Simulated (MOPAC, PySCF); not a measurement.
C$_{7}$H$_{18}$Si, SMILES `C(CC)(CC)([SiH3])CC`, neutral singlet in the gas phase. 

Cartesian coordinates (Å):
```xyz
26

C     -1.6066     2.0498    -0.2269
C     -0.4694     1.2503    -0.8480
C     -0.0273    -0.0250    -0.1013
Si     0.4598     0.4197     1.7004
C      1.1835    -0.6475    -0.8264
C      2.4603     0.1811    -0.8657
C     -1.1905    -1.0381    -0.0881
C     -0.9649    -2.3321     0.6818
H     -1.3533     2.4071     0.7848
H     -1.8302     2.9390    -0.8353
H     -2.5367     1.4677    -0.1472
H      0.3996     1.9186    -0.9600
H     -0.7519     0.9534    -1.8764
H      1.1366     1.7537     1.7620
H      1.3988    -0.5971     2.2712
H     -0.7461     0.4773     2.5858
H      0.8682    -0.8804    -1.8618
H      1.4181    -1.6187    -0.3618
H      2.8390     0.4012     0.1460
H      2.3231     1.1426    -1.3823
H      3.2566    -0.3624    -1.3959
H     -2.0881    -0.5469     0.3206
H     -1.4351    -1.2783    -1.1408
H     -1.8591    -2.9714     0.6321
H     -0.7613    -2.1454     1.7491
H     -0.1233    -2.9183     0.2838
```
Charge 0, multiplicity 1.

All levels are single points at this geometry (PBE0-D3(BJ)/def2-SVP); Pople sets use spherical d functions. Orbital energies aren't observables, and empty levels follow the basis.

TPSSh-D3(BJ)/def2-TZVP in PySCF gives HOMO (eV) = -7.12.

Q: Estimate the HOMO (eV) from each of these levels: PBE-D3(BJ)/def2-TZVP in PySCF; B3LYP/3-21G in PySCF; B3LYP/6-311+G** in PySCF; B3LYP/6-31G* in PySCF; M06-2X/6-31G* in PySCF; PBE/6-31G* in PySCF; SVWN5/6-31G* in PySCF; HF/6-31G* in PySCF; HF/STO-3G in PySCF; PM3 in MOPAC; PM6 in MOPAC; PM7 in MOPAC.

A: 
| level | HOMO (eV) |
|---|---|
| PBE-D3(BJ)/def2-TZVP in PySCF | -6.56 |
| B3LYP/3-21G in PySCF | -7.41 |
| B3LYP/6-311+G** in PySCF | -7.60 |
| B3LYP/6-31G* in PySCF | -7.41 |
| M06-2X/6-31G* in PySCF | -8.77 |
| PBE/6-31G* in PySCF | -6.37 |
| SVWN5/6-31G* in PySCF | -6.43 |
| HF/6-31G* in PySCF | -10.63 |
| HF/STO-3G in PySCF | -9.02 |
| PM3 in MOPAC | -10.12 |
| PM6 in MOPAC | -9.49 |
| PM7 in MOPAC | -9.92 |
